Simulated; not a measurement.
Problem. The mean radii <r> (bohr) of the occupied orbitals of an atom or ion are listed with their occupations. All-electron calculation, scalar-relativistic Kohn-Sham, r2SCAN, spin-unpolarised, spherical densities, finite nucleus; meta-GGA in the generalised Kohn-Sham scheme; Fermi nuclear charge, rms radius of each element as measured or else 0.836 A^(1/3) + 0.57 fm. Program: a radial shooting solver on a logarithmic mesh with Libxc functionals.

orbital  occ.      <r>
1s          2  0.01240
2s          2  0.05198
2p          6  0.04935
3s          2   0.1342
3p          6   0.1400
3d         10   0.1279
4s          2   0.2888
4p          6   0.3136
4d         10   0.3245
4f         14   0.3157
5s          2   0.5912
5p          6   0.6676
5d         10   0.7721
6s          2    1.294
6p          6    1.605
5f          9    1.129
7s          1    3.228

Name the element and its charge.

Solution. Z = 98, californium, charge +2: Cf2+ in [Rn] 5f9 7s1. The 1s radius gives Z: for a bare nucleus <r> = (2 gamma + 1)/(2Z) with gamma = sqrt(1 - (Z/c)^2), 0.01223 bohr for Z = 98, and screening makes it slightly larger (0.01240 here). The occupations add up to 96, and the charge is Z minus that.

The calculation behind this took 0.17 s of wall time on one thread (processor not recorded).
